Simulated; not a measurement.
Sg II, configuration [Rn] 5f14 6d3 7s2. Calculated with a radial shooting solver on a logarithmic mesh with Libxc functionals: scalar-relativistic Kohn-Sham, B86b exchange with PBE correlation, spin-unpolarised, spherical densities, finite nucleus; Fermi nuclear charge, rms radius 5.97 fm (estimated from 0.836 A^(1/3) + 0.57 fm).

Unscreened Slater integrals over Kohn-Sham orbitals (eV).

integral     value
F0(6d,6d)   11.435
F2(6d,6d)   5.9682
F4(6d,6d)   3.9368
F0(6d,7s)   9.7147
G2(6d,7s)   3.7515
F0(6d,5f)   14.525
F2(6d,5f)   4.0965
F4(6d,5f)   2.0147
G1(6d,5f)   1.6469
G3(6d,5f)   1.3622
G5(6d,5f)   1.0641
F0(6d,6p)   13.552
F2(6d,6p)   6.2934
G1(6d,6p)   6.8146
G3(6d,6p)   4.2571
F0(7s,7s)   8.7929
F0(7s,5f)   11.197
G3(7s,5f)  0.50604
F0(7s,6p)   10.705
G1(7s,6p)   1.1998
F0(5f,5f)   28.634
F2(5f,5f)   14.413
F4(5f,5f)   9.5161
F6(5f,5f)   7.0321
F0(5f,6p)   20.899
F2(5f,6p)   8.6312
G2(5f,6p)   4.7416
G4(5f,6p)   3.6422
F0(6p,6p)   17.942
F2(6p,6p)   9.8181

Derived for the open shells (J is the average intra-shell exchange parameter used in DFT+U). 6d: Racah B = F2/49 - 5 F4/441 = 0.07716 eV, C = 35 F4/441 = 0.3124 eV, C/B = 4.05, F4/F2 = 0.660, J = (F2 + F4)/14 = 0.7075 eV.

The calculation behind this took 0.18 s of wall time on one thread (processor not recorded).
